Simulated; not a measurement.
Q: Species: Cm7+. Configuration: [Hg] 5f5 6p4. Method: scalar-relativistic Kohn-Sham, SCAN, spin-polarised, spherical densities, finite nucleus; open shells are filled with parallel spins first (spin-orbit coupling, left out, can overturn this in heavy ions); meta-GGA in the generalised Kohn-Sham scheme; Fermi nuclear charge, rms radius 5.8153 fm; computed with a radial shooting solver on a logarithmic mesh with Libxc functionals. Some entries of the table are withheld. Estimate them.

| orbital | occ. | eigenvalue (hartree) | <r^2> (bohr^2) | r(max) (bohr) |
|---|---|---|---|---|
| 1s up | 1 | -4738.139 | 0.0002317 | 0.007508 |
| 1s down | 1 | -4738.135 | 0.0002317 | 0.007508 |
| 2s up | 1 | -904.9872 | 0.003438 | 0.04516 |
| 2s down | 1 | -904.9824 | 0.003438 | 0.04516 |
| 2p up | 3 | -741.0112 | 0.003148 | 0.03908 |
| 2p down | 3 | -741.0053 | 0.003148 | 0.03908 |
| 3s up | 1 | -234.9329 | 0.02202 | 0.1281 |
| 3s down | 1 | -234.9053 | 0.02201 | 0.1281 |
| 3p up | 3 | -189.7064 | 0.02403 | 0.1319 |
| 3p down | 3 | -189.6751 | 0.02403 | 0.1319 |
| 3d up | 5 | -152.8210 | 0.02012 | 0.1083 |
| 3d down | 5 | -152.7921 | 0.02012 | 0.1083 |
| 4s up | 1 | -64.30952 | 0.1006 | 0.2848 |
| 4s down | 1 | -64.28527 | 0.1006 | 0.2849 |
| 4p up | 3 | -49.50756 | 0.1186 | 0.3061 |
| 4p down | 3 | -49.48571 | 0.1186 | 0.3062 |
| 4d up | 5 | -35.41124 | 0.1290 | 0.3089 |
| 4d down | 5 | -35.38368 | 0.1289 | 0.3090 |
| 4f up | 7 | -20.85702 | 0.1250 | 0.2665 |
| 4f down | 7 | -20.81512 | 0.1248 | 0.2666 |
| 5s up | 1 | -17.32164 | 0.4199 | 0.5855 |
| 5s down | 1 | -17.23497 | 0.4197 | 0.5851 |
| 5p up | 3 | (1) | 0.5329 | 0.6523 |
| 5p down | 3 | (2) | 0.5322 | 0.6511 |
| 5d up | 5 | -7.90549 | 0.7171 | 0.7282 |
| 5d down | 5 | -7.76739 | 0.7144 | 0.7260 |
| 6s up | 1 | -5.23795 | 1.831 | (3) |
| 6s down | 1 | -5.06588 | 1.833 | (4) |
| 6p up | 3 | -3.97753 | 2.490 | 1.404 |
| 6p down | 1 | -3.79545 | 2.540 | 1.407 |
| 5f up | 5 | -3.51087 | (5) | 0.8932 |

A: 
(1) 5p up eigenvalue (hartree): -12.65188
(2) 5p down eigenvalue (hartree): -12.54766
(3) 6s up r(max) (bohr): 1.210
(4) 6s down r(max) (bohr): 1.204
(5) 5f up <r^2> (bohr^2): 1.323

The calculation behind this took 0.41 s (wall time) on one thread (processor not recorded).
